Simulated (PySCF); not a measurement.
Compound: ZrCp2Cl2, C₁₀H₁₀Cl₂Zr (singlet state).
Structure used (PBE0-D3(BJ)/def2-SVP), in Å, numbered top down from 1:
```xyz
23
C10H10Cl2Zr angstrom
Zr     0.6845   -0.0034    0.0008
C     -1.3354    0.2206    1.4746
C     -0.4191    1.2067    1.9008
C      0.7011    0.5454    2.4725
C      0.4802   -0.8419    2.3851
C     -0.7677   -1.0509    1.7432
H     -2.3076    0.4038    1.0205
H     -0.5450    2.2851    1.8108
H      1.5913    1.0302    2.8682
H      1.1703   -1.6206    2.7025
H     -1.2207   -2.0181    1.5267
C     -1.1845   -0.6342   -1.5326
C     -0.0235   -1.1892   -2.1105
C      0.8182   -0.1243   -2.5179
C      0.1604    1.0906   -2.2199
C     -1.0676    0.7837   -1.5925
H     -2.0288   -1.1931   -1.1311
H      0.2076   -2.2496   -2.1933
H      1.8086   -0.2254   -2.9586
H      0.5559    2.0888   -2.3955
H     -1.8070    1.5063   -1.2496
Cl     2.2659    1.8213   -0.0018
Cl     2.2629   -1.8318   -0.0022
```

Method used: PBE0-D3(BJ)/def2-SVP geometry optimisation, gas phase, def2 core potentials past Kr (PySCF).

Take the most abundant isotopes and a rigid rotor. The values belong to one conformer.

What are A, B and C (MHz)?

Ia = 728.94, Ib = 886.36, Ic = 921.69 u·Å²; 505379 MHz·u·Å²/I gives A = 693.3, B = 570.2, C = 548.3 MHz.

What kind of rotor is it?

An asymmetric top: κ = (2 × 570.2 − 693.3 − 548.3)/(693.3 − 548.3) = -0.70.

What does the inertial defect say?

Not planar: Δ = Ic − Ia − Ib = -693.61 u·Å². For a rigid frame Δ = −2 Σ m c², so Σ m c² = 346.80 u·Å² lies off the ab plane: 26.52 from hydrogen and 320.28 from heavier atoms. The atom farthest from that plane is 2.24 Å away.

Give the other two planar moments, Paa and Pbb, and the rms extents of the mass along the axes.

Paa = Σ m a² = (Ib + Ic − Ia)/2 = 539.55 and Pbb = Σ m b² = (Ia + Ic − Ib)/2 = 382.14 u·Å². With the mass M = 289.92 u, the rms extents √(P/M) along a, b and c are 1.36, 1.15, 1.09 Å.

Which lines would a microwave search look for?

The dipole components are |μa| = 0.04 D, |μb| = 4.57 D, |μc| = 0.04 D. Intensities carry the squares of the components, which stand as 0.00 : 1.00 : 0.00 (a : b : c). Some lines, for components of 0.1 D or more:

```json
{"type": "b", "branch": "Q", "J(Ka,Kc)": "4(3,1) ← 4(2,2)", "MHz": "643", "lower level (cm⁻¹)": "0.392"}
{"type": "b", "branch": "Q", "J(Ka,Kc)": "5(4,1) ← 5(3,2)", "MHz": "927", "lower level (cm⁻¹)": "0.601"}
{"type": "b", "branch": "Q", "J(Ka,Kc)": "4(4,0) ← 4(3,1)", "MHz": "933", "lower level (cm⁻¹)": "0.414"}
{"type": "b", "branch": "R", "J(Ka,Kc)": "2(0,2) ← 1(1,1)", "MHz": "2111", "lower level (cm⁻¹)": "0.041"}
{"type": "b", "branch": "R", "J(Ka,Kc)": "3(0,3) ← 2(1,2)", "MHz": "3241", "lower level (cm⁻¹)": "0.115"}
{"type": "b", "branch": "R", "J(Ka,Kc)": "3(1,3) ← 2(0,2)", "MHz": "3425", "lower level (cm⁻¹)": "0.112"}
{"type": "b", "branch": "R", "J(Ka,Kc)": "4(2,2) ← 3(3,1)", "MHz": "3838", "lower level (cm⁻¹)": "0.264"}
{"type": "b", "branch": "R", "J(Ka,Kc)": "4(0,4) ← 3(1,3)", "MHz": "4369", "lower level (cm⁻¹)": "0.226"}
{"type": "b", "branch": "R", "J(Ka,Kc)": "4(2,3) ← 3(1,2)", "MHz": "4810", "lower level (cm⁻¹)": "0.230"}
{"type": "b", "branch": "R", "J(Ka,Kc)": "4(4,1) ← 3(3,0)", "MHz": "5413", "lower level (cm⁻¹)": "0.264"}
{"type": "b", "branch": "R", "J(Ka,Kc)": "5(4,1) ← 4(3,2)", "MHz": "6533", "lower level (cm⁻¹)": "0.414"}
```

Estimate the classical rotational partition function at 10 K, 50 K and 100 K.

Point group C1, symmetry number σ = 1; q = (√π/σ)·√((kT/h)³/(ABC)), k/h = 20836.6 MHz/K: 11500 at 10 K, 128000 at 50 K, 362000 at 100 K.

Stationary, but not proved a minimum. Zero-point vibration and centrifugal distortion are left out. Quadrupole hyperfine structure (35Cl) is left out.

The run took 14 min wall on one thread, Arm Neoverse V2 (aarch64), shared host, and the process peaked at 1.7 GiB of memory. This is the geometry optimisation.
